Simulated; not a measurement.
`[CH3][Al]([NH2])[OH]` + `N=C(F)[SiH3]` → `[CH3][Al]([NH2])[C](=N)F` + silanol  (redistribution)

Calculated with an electronic-structure code (gas phase, PBE0-D4/def2-TZVP geometries, no zero-point term in ΔE). CBS: MP2 limit from def2 TZ/QZ plus the TZ coupled-cluster correction, frozen cores. DFT in def2-TZVPP. Each species was taken in one conformer, which may not be the lowest.

(1) Is it downhill or uphill in electronic energy at CCSD(T)/CBS, and by how much? (An estimate is asked.)

(2) What do these levels give: r2SCANh-D4, r2SCANh, BHLYP, HF/def2-SVP, MP2/def2-SVP, CCSD/CBS(def2)? (An estimate is asked.)

Largest T1 diagnostic among the species: 0.014.

Answers

(1) The program gave: Uphill: ΔE = +6.3 kcal/mol.

(2) The calculation gave: r2SCANh-D4 6.5, r2SCANh 6.6, BHLYP 5.7, HF/def2-SVP 5.5, MP2/def2-SVP 6.5, CCSD/CBS(def2) 6.3 kcal/mol.

Leaving LDA and LC-ωPBE aside and taking each functional with its dispersion term where it has one, the values, not all of them listed here, spread over 1.4 kcal/mol, from B97M-V to r2SCAN-D4. LDA lies +0.8 kcal/mol from PBE without D4. In def2-TZVPP, CCSD(T) changes the Hartree–Fock value by +1.0 kcal/mol (the triples alone add −0.0 kcal/mol) and MP2 changes it by +1.3 kcal/mol.

Wall times of runs on species here (6 to 12 atoms): LC-wPBE/def2-TZVPP single point (2 runs), 2 to 2.9 s each; PBE0-D4/def2-TZVP vibrational analysis (4 runs), 22 s to 3.3 min each. They ran on 2 to 4 threads of Arm Neoverse V2 (where recorded). Some hosts were shared, so the times are rough. The program was a development build.
